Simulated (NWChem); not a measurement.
|  | SMILES | formula | geometry optimised at |
|---|---|---|---|
| A | F[SiH]([SiH3])[SiH3] | Si3H7F | PBE0/def2-SVP |
| B | F[SiH](F)C(F)(F)F | CHF5Si | PBE-D3(BJ)/def2-SVP |
| C | N[Si](F)(Cl)Cl | SiNH2Cl2F | PBE-D3(BJ)/def2-SVP |
| D | N[SiH2]OC#N | CH4N2OSi | PBE0/def2-SVP |

Problem. Rank by solvation free energy in water, lowest first, as NWChem gives it at M05-2X/6-31G* with SMD on gas-phase geometries. Flexible species stand in one conformer each, which need not be the lowest.

Solution. D (-4.6 kcal/mol), C (-3.9 kcal/mol), B (2.1 kcal/mol), A (2.9 kcal/mol)
